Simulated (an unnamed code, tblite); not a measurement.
Forces on (NMe2)2Ti(OSiH2)2O (C₄H₁₆N₂O₃Si₂Ti) at its PBE-D4/def2-SVP geometry. Charge 0, multiplicity 1.

The xTB rows come from tblite. Single mean-field runs in def2-TZVP are fitted with def2-universal-jkfit.

GFN2-xTB (tblite), largest force 1.71 eV/Å:

```xyz
28
positions Å, forces eV/Å
Ti   -0.088    0.088    0.087   -0.339   -0.114    0.307
N     0.502   -1.557   -0.658   -0.331    0.773    0.392
C     1.547   -1.803   -1.627    0.254   -0.194   -0.254
C    -0.169   -2.759   -0.201   -0.162   -0.375    0.094
N     0.955    1.457   -0.696   -0.571   -0.692    0.428
C     2.192    1.925   -0.103    0.180    0.253   -0.054
C     0.539    2.167   -1.889    0.102    0.269   -0.137
O    -1.900    0.294   -0.188   -1.038    0.097    1.096
Si   -3.199    0.385    0.868    1.624   -0.109   -0.519
O    -2.627    0.316    2.446    0.610   -0.109   -0.571
Si   -1.112    0.105    3.141    0.644    0.017   -1.576
O     0.041    0.029    1.925   -1.167    0.123    0.955
H     2.348   -2.467   -1.216   -0.308    0.216   -0.075
H     2.019   -0.851   -1.938   -0.257   -0.339    0.192
H     1.153   -2.308   -2.544    0.063    0.166    0.342
H     0.537   -3.470    0.292   -0.126    0.227   -0.230
H    -0.961   -2.515    0.540    0.302    0.097   -0.258
H    -0.663   -3.306   -1.042    0.242    0.177    0.179
H     2.418    1.359    0.825   -0.186    0.053   -0.287
H     2.139    3.008    0.169   -0.007   -0.298   -0.154
H     3.057    1.800   -0.798   -0.308    0.069    0.169
H     0.407    3.260   -1.699    0.115   -0.321   -0.025
H     1.285    2.063   -2.714   -0.185    0.048    0.304
H    -0.431    1.773   -2.259    0.274   -0.015    0.211
H    -4.122   -0.777    0.643    0.454    0.316    0.174
H    -3.920    1.687    0.676    0.399   -0.401    0.177
H    -1.119   -1.178    3.921   -0.091    0.387   -0.423
H    -0.829    1.274    4.038   -0.187   -0.321   -0.460
```

HF/def2-TZVP (unnamed code), largest force 1.81 eV/Å:

```
Ti 0.116 -0.204 -0.121
N -0.120 0.140 0.126
C 0.566 -0.229 -0.541
C -0.252 -0.715 0.132
N -0.284 -0.049 0.246
C 0.650 0.339 0.195
C -0.092 0.455 -0.607
O -0.982 0.078 1.507
Si 1.276 -0.055 0.224
O 1.135 -0.184 -1.065
Si -0.110 0.126 -1.282
O -1.575 0.167 0.868
H -0.669 0.566 -0.281
H -0.380 -0.827 0.244
H 0.268 0.442 0.763
H -0.567 0.624 -0.394
H 0.614 -0.234 -0.580
H 0.402 0.492 0.686
H -0.155 0.460 -0.752
H 0.004 -0.898 -0.219
H -0.720 0.071 0.559
H 0.102 -0.918 -0.119
H -0.606 0.050 0.684
H 0.790 0.321 0.274
H 0.396 0.487 0.085
H 0.299 -0.548 0.078
H 0.013 0.535 -0.337
H -0.118 -0.491 -0.374
```

PBE-D4/def2-TZVP (unnamed code), largest force 0.84 eV/Å:

```
Ti 0.002 0.032 0.001
N 0.067 -0.057 -0.067
C 0.268 -0.131 -0.261
C -0.156 -0.389 0.087
N 0.026 0.054 -0.024
C 0.331 0.178 0.113
C -0.060 0.241 -0.309
O -0.758 0.063 0.342
Si 0.639 -0.049 0.139
O 0.261 -0.051 -0.245
Si -0.084 0.046 -0.646
O -0.403 0.018 0.734
H -0.218 0.172 -0.077
H -0.139 -0.260 0.095
H 0.070 0.133 0.246
H -0.163 0.209 -0.131
H 0.212 -0.057 -0.197
H 0.138 0.169 0.204
H -0.068 0.144 -0.263
H -0.014 -0.283 -0.079
H -0.241 0.017 0.165
H 0.043 -0.297 -0.022
H -0.182 0.007 0.230
H 0.274 0.094 0.109
H 0.109 0.106 0.031
H 0.088 -0.124 0.028
H -0.008 0.120 -0.098
H -0.035 -0.107 -0.107
```

Time and hardware (28 atoms; wall time; AMD EPYC 7R13): PBE-D4/def2-TZVP single point in the unnamed code, 3.1 s on one NVIDIA H100 GPU, with 2 threads. The hosts and some GPUs were shared, so the times are rough. The unnamed code was a development build.
